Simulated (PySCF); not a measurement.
B(Et)(Vi)(OEt), SMILES C(B(OCC)CC)=C, singlet (GFN2-xTB optimised geometry):

```
21

B     -0.105     0.271     0.000
C     -0.807     1.711     0.000
C     -1.996     1.826    -0.957
H     -0.080     2.488    -0.238
H     -1.163     1.921     1.013
H     -2.751     1.080    -0.720
H     -1.674     1.664    -1.983
H     -2.453     2.812    -0.894
C     -1.011    -1.021     0.025
C     -1.047    -1.967    -0.903
H     -1.697    -1.117     0.862
H     -1.718    -2.812    -0.854
H     -0.415    -1.927    -1.777
O      1.228     0.271     0.000
C      2.067    -0.859     0.075
C      2.858    -0.835     1.378
H      1.479    -1.782     0.008
H      2.751    -0.811    -0.781
H      2.180    -0.895     2.225
H      3.544    -1.677     1.412
H      3.425     0.090     1.453
```

Computed with PBE0/def2-SVP in PySCF.

**Question.** What are the frontier orbital energies and the dipole moment?

**Answer.** HOMO-2 -8.78 eV, HOMO-1 -7.93 eV, HOMO -7.45 eV, LUMO -0.20 eV, LUMO+1 1.11 eV; dipole moment 1.53 D.

On the same geometry PBE/def2-SVP in PySCF gives HOMO-2 -7.31 eV, HOMO-1 -6.61 eV, HOMO -6.12 eV, LUMO -1.18 eV, LUMO+1 0.09 eV; dipole moment 1.47 D.

Meta-Löwdin charges at PBE0/def2-SVP: B1 0.30, C2 -0.29, C3 -0.29, H4 0.10, H5 0.10, H6 0.09, H7 0.09, H8 0.09, C9 -0.21, C10 -0.21, H11 0.11, H12 0.10, H13 0.10, O14 -0.34, C15 0.04, C16 -0.30, H17 0.09, H18 0.10, H19 0.10, H20 0.11, H21 0.11.
